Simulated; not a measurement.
The numbers below are computed, except where a source is named.
Problem. Coulomb parameter of the 3d shell of the vanadium ion V2+ in the model configuration [Ar] 3d2 4p1, as a second difference U = [E(n + 0.5) + E(n - 0.5) - 2 E(n)] / (0.5)^2 with all orbitals relaxed. "Bare": the charge of the atom changes with n. "Screened": the 4p shell takes up the change at fixed total charge, which measures U(3d,3d) + U(4p,4p) - 2 U(3d,4p). Code: a radial shooting solver on a logarithmic mesh with Libxc functionals. Model: scalar-relativistic Kohn-Sham, BLYP, spin-unpolarised, spherical densities, finite nucleus; Fermi nuclear charge, rms radius 3.6002 fm. Estimate both.

Solution. U(bare) = 15.467 eV, U(screened by 4p) = 4.765 eV, against the Slater integral F0(3d,3d) = 20.702 eV with frozen orbitals.

Cost: 5 timed runs behind this took 0.1 s of wall time each, on one thread (processor not recorded).
